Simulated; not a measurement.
All-electron atom: neutral nobelium in [Rn] 5f14 7s2. Calculated with a radial shooting solver on a logarithmic mesh with Libxc functionals: scalar-relativistic Kohn-Sham, exchange-only LDA, spin-polarised, spherical densities, finite nucleus; Fermi nuclear charge, rms radius 5.9 fm (estimated from 0.836 A^(1/3) + 0.57 fm).

Normalised radial functions P(r) = r R(r), r in bohr:

```
   r/bohr * 5f, o 7s, + 7p (the largest magnitude, 1.05, reaches the edge; | marks zero, & curves that meet)
 0.001168                             &o
 0.001648                             &o
 0.002325                             &o
 0.003279                             &o
 0.004625                             &o
 0.006524                             &o
 0.009203                             &o
  0.01309                             &+
  0.01846                            o*+
  0.02604                            o*+
  0.03673                            o|&
  0.05181                             & *
  0.07308                            +| o *
   0.1031                            +| o     *
   0.1454                            o+           *
   0.2051                          o  |+            *
   0.2916                             o+      *
   0.4114                      *     +|   o
   0.5803       *                   + |o
   0.8186  *                     o    |+
    1.155        *               o    |   +
    1.629                *            | +o
    2.297                       *   + |           o
    3.241                      +   *  |              o
    4.571                   +        *|          o
      6.5                   +         *     o
    9.169                      +      * o
    12.93                         +   &
    18.24                           + &
    25.73                             &
```

5f: eigenvalue -4.640 eV, 1 radial node at r = 0.356 bohr, <r> = 1.06 bohr, 90 % of the charge inside 1.72 bohr. 7s: eigenvalue -3.455 eV, 6 radial nodes at r = 0.0126, 0.0533, 0.137, 0.299, 0.622, 1.45 bohr, <r> = 3.82 bohr, 90 % of the charge inside 5.75 bohr. 7p (empty): eigenvalue -0.329 eV, 5 radial nodes at r = 0.0517, 0.146, 0.331, 0.724, 1.96 bohr, <r> = 7.28 bohr, 90 % of the charge inside 11.7 bohr.

The run behind this took 4.2 s of wall time on one thread (processor not recorded).
